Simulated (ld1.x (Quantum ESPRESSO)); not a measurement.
## PBE TM dataset for iodine, fully relativistic all-electron reference.

I, norm-conserving Troullier–Martins (Kleinman–Bylander form), made with ld1.x (Quantum ESPRESSO) 7.5 (PBE, fully relativistic). Core [Kr] 4d10, reference 5s1 5p6. Waves: 5p (bound): rc 1.65 bohr; 5s (bound): rc 1.70 bohr. Local part: the s channel. Core correction: none.

Open shells are filled in proportion to 2j + 1 (rel_dist='average').

What the tests gave:

| Quantity | Value |
| --- | --- |
| Cutoffs needed | 40 Ry and 80 Ry (the cutoffs (Ry, on a coarse ladder) from which the occupation-weighted sum of valence levels, in a spherical-Bessel basis at the reference potential, stays within 10 and 1 mRy of its value at 400 Ry) |
| Ghost test | no extra level below or beside the all-electron valence levels (p1/2, p3/2, s, d, f tested) (spherical-Bessel basis up to 400 Ry, 20 bohr box) |
| Largest excitation error | -81 meV (all-electron minus pseudo) for 5s2 5p1, out of 7 test configurations |

Generation and tests took about 1.2 s on one core of a shared server CPU.
